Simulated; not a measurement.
Reactions of C3H4Zn (`C=C=[CH][ZnH]`).

Program: an electronic-structure code. Geometries: PBE0-D4/def2-TZVP. ΔE: electronic, gas phase. CCSD(T)/CBS is the MP2 limit (def2-TZVPP, def2-QZVPP) plus CCSD(T) − MP2 in def2-TZVPP, frozen cores. This one scheme is used for every species. For Br outer-core shells are correlated without core-valence functions, which leaves a few kJ/mol of doubt a bond. Scalar relativity is left out up to krypton. One conformer a species, not always the lowest.

```csv
reaction,CCSD/CBS(def2) (eV),CCSD(T)/CBS(def2) (eV)
`C=C=[CH][ZnH]` + `BNC` → `B[N](C)[ZnH]` + `C=C=C`,-0.08,-0.09
`C=C=[CH][ZnH]` + H₂O → `C=C=CO` + `[ZnH2]`,1.05,1.06
`C=C=[CH][ZnH]` + H₂ → `C=C=C` + `[ZnH2]`,-0.09,-0.02
`C=C=[CH][ZnH]` + HBr → `[ZnH][Br]` + `C=C=C`,-1.62,-1.56
`C=C=[CH][ZnH]` + `C[SiH2]N` → `C[SiH2][NH][ZnH]` + `C=C=C`,-0.33,-0.32
```

Largest T1 diagnostic: 0.016, for `[ZnH2]`.

Wall times of runs on species here: PBE0-D4/def2-TZVP vibrational analysis (10 runs), 0.15 s to 2.6 min each. They ran on 2 to 4 threads of various AMD EPYC, Arm Neoverse and Intel Xeon processors (where recorded). Some shared hosts; development build.
